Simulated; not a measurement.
`CS[SiH](O)S` + H₂O → `CS[SiH](O)O` + H₂S  (formal hydrolysis of the Si–S bond)

Isolated molecules relaxed with PBE0-D4/def2-TZVP; ΔE leaves out vibrations. CCSD(T)/CBS is the MP2 limit (def2-TZVPP, def2-QZVPP) plus CCSD(T) − MP2 in def2-TZVPP, frozen cores. This one scheme is used for every species. Functionals use def2-TZVPP. B3LYP here is the variant with VWN-RPA as its local correlation; programs differ in this. Each species was taken in one conformer, which may not be the lowest.

(1) Is it downhill or uphill in electronic energy at CCSD(T)/CBS, and by how much? (An estimate is asked.)

(2) What do these levels give: B3LYP-D4, B3LYP, MP2/def2-TZVPP, CCSD/def2-TZVPP, HF/def2-QZVPP, HF/CBS(def2)? (Best estimate.)

Largest T1 diagnostic among the species: 0.011.

## Answers

(1) The program gave: Downhill: ΔE = -41.7 kJ/mol.

(2) Computed: B3LYP-D4 -45.5, B3LYP -51.8, MP2/def2-TZVPP -42.3, CCSD/def2-TZVPP -50.6, HF/def2-QZVPP -65.1, HF/CBS(def2) -65.3 kJ/mol.

The D4 term adds +6.3 kJ/mol with B3LYP and +3.4 kJ/mol with PBE0; it sums over pairs of atoms, weighted by their polarisabilities, and B3LYP, whose exchange is more repulsive, gets the larger term. In def2-TZVPP, CCSD(T) changes the Hartree–Fock value by +17.0 kJ/mol (the triples alone add +3.6 kJ/mol) and MP2 changes it by +21.8 kJ/mol.

Wall-clock times of runs on species here (3 to 11 atoms): PBE0-D4/def2-TZVPP single point (4 runs), 0.2 to 4.1 s each; B3LYP-D4/def2-TZVPP single point (4 runs), 0.25 to 6 s each; PBE0-D4/def2-TZVP relaxation (4 runs), 0.6 to 51 s each; CCSD(T)/def2-TZVPP single point (4 runs), 0.3 s to 3.3 min each. They ran on 2 to 4 threads of Arm Neoverse V1 (where recorded). Some hosts were shared with other jobs. The program was a development build.
